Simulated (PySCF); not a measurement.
Telling isomers of C$_{7}$H$_{13}$P apart by NMR

All values are calculated (PySCF): GFN2-xTB geometry, shielding tensors at PBE0/pcSseg-1 (GIAO). Non-relativistic, one conformer, rapidly exchanging positions averaged, isolated molecule.

Chemical shifts δ = σref − σ; TMS for 1H (σ = 31.72 ppm), 13C (σ = 186.93 ppm), all at this level. Splittings of carbon signals by F and P are missing where no couplings were computed. Where no couplings were computed, multiplicities follow the n + 1 count of equivalent neighbours, and m marks all less simple cases (inequivalent or close neighbours, rings, F or P nearby). Shifts are as computed. Against solution values, carbons near 30 ppm lie about +3 ppm off and those near 130 ppm about +5 ppm. Of 1211 compounds with measured shifts, 218 miss one by over three times the rms of a fit or turn the order of signals round; such compounds aren't used in these exercises.

(1) Tabulate the signals of `C1CC2CCCP2C1`, `C/C=C/P=C/C(C)C` and their relative energies.

(2) What is the quickest way to tell C1CC2CCCP2C1 from C/C=C/P=C/C(C)C?

Answers

(1) 
```tsv
SMILES	carbon types	δC	δH	E rel. (kcal/mol)
C1CC2CCCP2C1	1×CH 6×CH2	45.1, 38.6, 32.5, 29.6	2.69 (m, 1H), 1.84 (m, 2H), 1.77 (m, 2H), 1.73 (m, 2H), 1.62 (m, 2H), 1.34 (m, 2H), 1.31 (m, 2H)	0.0
C/C=C/P=C/C(C)C	4×CH 3×CH3	211.8, 150.5, 150.4, 40.6, 27.3, 25.3	8.89 (m, 1H), 7.05 (m, 1H), 6.52 (m, 1H), 2.78 (m, 1H), 2.06 (d, 3H), 1.13 (d, 6H)	36.8
```

Energies are electronic energies at PBE0/pcSseg-1 on these geometries, without zero-point or thermal terms, each for the one conformer computed, which needn't be the lowest.

(2) Count the carbon signals: 4 against 6. The first has an sp3 CH2 in a ring at 38.6 ppm, the second a carbon double-bonded to a heavier main-group atom (CH) at 211.8 ppm. Their most deshielded carbons lie at 45.1 and 211.8 ppm. In the proton spectra the most deshielded non-exchanging signals are 2.69 (m, 1H) and 8.89 (m, 1H).

Cost: of two timed runs behind this (PBE0/pcSseg-1 NMR shielding; inputs of 21 atoms), the shorter needed 79 s of wall time and the longer 2.3 min, on one thread of Arm Neoverse N1 (where recorded). Some hosts were shared, so the times are rough.
